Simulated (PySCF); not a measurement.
## Peak assignment

Geometry:
```json
{"atom": "C1", "x (Å)": "1.360", "y (Å)": "-1.834", "z (Å)": "-0.039"}
{"atom": "C2", "x (Å)": "0.690", "y (Å)": "-0.503", "z (Å)": "0.056"}
{"atom": "C3", "x (Å)": "1.341", "y (Å)": "0.686", "z (Å)": "0.120"}
{"atom": "Si4", "x (Å)": "3.193", "y (Å)": "1.004", "z (Å)": "0.128"}
{"atom": "P5", "x (Å)": "0.144", "y (Å)": "2.024", "z (Å)": "0.375"}
{"atom": "C6", "x (Å)": "-1.230", "y (Å)": "0.873", "z (Å)": "0.098"}
{"atom": "Si7", "x (Å)": "-3.015", "y (Å)": "1.457", "z (Å)": "0.081"}
{"atom": "C8", "x (Å)": "-0.758", "y (Å)": "-0.398", "z (Å)": "0.044"}
{"atom": "C9", "x (Å)": "-1.613", "y (Å)": "-1.617", "z (Å)": "-0.063"}
{"atom": "H10", "x (Å)": "1.058", "y (Å)": "-2.350", "z (Å)": "-0.951"}
{"atom": "H11", "x (Å)": "2.441", "y (Å)": "-1.722", "z (Å)": "-0.041"}
{"atom": "H12", "x (Å)": "1.075", "y (Å)": "-2.460", "z (Å)": "0.806"}
{"atom": "H13", "x (Å)": "3.813", "y (Å)": "0.397", "z (Å)": "1.311"}
{"atom": "H14", "x (Å)": "3.790", "y (Å)": "0.426", "z (Å)": "-1.083"}
{"atom": "H15", "x (Å)": "3.401", "y (Å)": "2.452", "z (Å)": "0.144"}
{"atom": "H16", "x (Å)": "0.194", "y (Å)": "2.543", "z (Å)": "-0.923"}
{"atom": "H17", "x (Å)": "-3.011", "y (Å)": "2.920", "z (Å)": "0.095"}
{"atom": "H18", "x (Å)": "-3.735", "y (Å)": "0.946", "z (Å)": "1.252"}
{"atom": "H19", "x (Å)": "-3.670", "y (Å)": "0.975", "z (Å)": "-1.141"}
{"atom": "H20", "x (Å)": "-1.374", "y (Å)": "-2.170", "z (Å)": "-0.972"}
{"atom": "H21", "x (Å)": "-2.666", "y (Å)": "-1.348", "z (Å)": "-0.082"}
{"atom": "H22", "x (Å)": "-1.436", "y (Å)": "-2.279", "z (Å)": "0.785"}
```

How the numbers were obtained: geometry from GFN2-xTB, shieldings: GIAO PBE0/pcSseg-1, in PySCF 2.14 (no solvent, one averaged value for each set of equivalent atoms, non-relativistic Hamiltonian, single conformer).

Scale: ¹³C (σ = 186.93 ppm) and ¹H (σ = 31.72 ppm) against TMS (reference shieldings calculated alike).

**Question.** Assign these signals to the numbered atoms. ¹³C{¹H} NMR (computed): δ 168.4 (C), 143.0 (C), 21.5 (CH3).

**Answer.** 
```tsv
δ (ppm)	atoms	environment	reason
168.4	C2/C8	unsaturated ring carbon	–
143.0	C3/C6	unsaturated ring carbon	–
21.5	C1/C9	methyl carbon on an unsaturated ring	saturated and bonded to C and H only
```

**Question.** Assign these signals to the numbered atoms. ¹H NMR (600 MHz, computed): δ 5.07 (m, 1H), 4.44 (m, 6H), 2.40 (s, 6H).

**Answer.** 
| δ (ppm) | atoms | environment | reason |
| --- | --- | --- | --- |
| 5.07 | H16 | hydrogen on a ring phosphorus | – |
| 4.44 | H13/H14/H15/H17/H18/H19 | hydrogen on a silicon bonded to C | – |
| 2.40 | H10/H11/H12/H20/H21/H22 | hydrogen on a methyl carbon on an unsaturated ring | – |

Splittings by ³¹P in the carbon and heteronuclear signals aren't shown, as no couplings were computed. Shifts are as computed. Against solution values, carbons near 30 ppm lie about +3 ppm off and those near 130 ppm about +5 ppm. Of 1211 compounds with measured shifts, 218 miss one by over three times the rms of a fit or turn the order of signals round; such compounds aren't used in these exercises. Multiplicities follow the n + 1 count of equivalent neighbours, as no J values were calculated; m marks all less simple cases, F and P coupling included.

Cost: the PBE0/pcSseg-1 NMR shielding run behind this (22 atoms in its input) needed 2.6 min on one thread (processor not recorded).
